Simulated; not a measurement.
Consider the formal exchange of groups at the Si–Ga bond: `N[SiH2][GaH2]` + `CC(=O)F` → `CC(=O)[SiH2]N` + `[F][GaH2]`.

Program: an electronic-structure code. Geometries: PBE0-D4/def2-TZVP. ΔE: electronic, gas phase. CCSD(T)/CBS adds triple-zeta CCSD(T) − MP2 to the extrapolated MP2 energy (def2 sets, frozen cores). DFT in def2-TZVPP. For Ga outer-core shells are correlated without core-valence functions, which leaves a few kJ/mol of doubt a bond. Scalar relativity is left out up to krypton. Each species was taken in one conformer, which may not be the lowest.

`N[SiH2][GaH2]`:

Cartesian coordinates in Å:
```
N 1.450 -0.472 0.666
Si 0.310 -0.362 -0.627
Ga -1.704 0.689 0.177
H 1.537 0.294 1.313
H 2.342 -0.921 0.522
H 0.047 -1.744 -1.120
H 0.786 0.394 -1.834
H -1.706 1.525 1.516
H -3.063 0.596 -0.612
```

`CC(=O)F`:

```xyz
7

C     0.112   -0.034   -0.647
C    -0.269    0.048    0.788
O    -1.343    0.095    1.274
F     0.833    0.063    1.571
H    -0.778   -0.014   -1.270
H     0.773    0.798   -0.898
H     0.672   -0.956   -0.818
```

`CC(=O)[SiH2]N`:

Cartesian coordinates in Å:
```
C -1.274 -1.181 1.047
C 0.042 -0.707 0.493
O 1.081 -1.279 0.743
Si 0.095 0.854 -0.654
N 1.668 1.295 -1.163
H -1.136 -2.074 1.658
H -1.967 -1.393 0.226
H -1.732 -0.386 1.644
H -0.506 1.986 0.103
H -0.739 0.544 -1.846
H 2.166 0.666 -1.774
H 2.302 1.675 -0.477
```

`[F][GaH2]`:

Z-matrix (Å, degrees):
```
Ga
F 1 1.759
H 1 1.555 2 113.8
H 1 1.555 2 113.8 3 -180.0
```

Problem. Is it downhill or uphill in electronic energy at CCSD(T)/CBS, and by how much? (Best estimate.)

Solution. The calculation gave: Downhill: ΔE = -0.73 eV.

Problem. What do these levels give: PBE0-D4, ωB97M-V, r2SCAN, PBE0, MP2/def2-QZVPP, MP2/CBS(def2)? (An estimate is asked.)

Solution. The calculation gave: PBE0-D4 -0.52, ωB97M-V -0.67, r2SCAN -0.60, PBE0 -0.51, MP2/def2-QZVPP -0.81, MP2/CBS(def2) -0.81 eV.

Largest T1 diagnostic among the species: 0.014.

Wall times of runs on species here (4 to 12 atoms): PBE0-D4/def2-TZVPP single point (4 runs), 1.1 to 3 s each; B97M-V/def2-TZVPP single point (3 runs), 2.7 to 9 s each; wB97M-V/def2-TZVPP single point (4 runs), 3.5 to 12 s each; PBE0-D4/def2-TZVP relaxation (4 runs), 9.5 to 54 s each; PBE0-D4/def2-TZVP vibrational analysis (3 runs), 27 s to 1.8 min each; CCSD(T)/def2-TZVPP single point (4 runs), 6.5 s to 2.6 min each. They ran on 2 to 4 threads of Arm Neoverse V2 or Intel Xeon Platinum 8259CL (where recorded). Some hosts were shared with other jobs. The program was a development build.
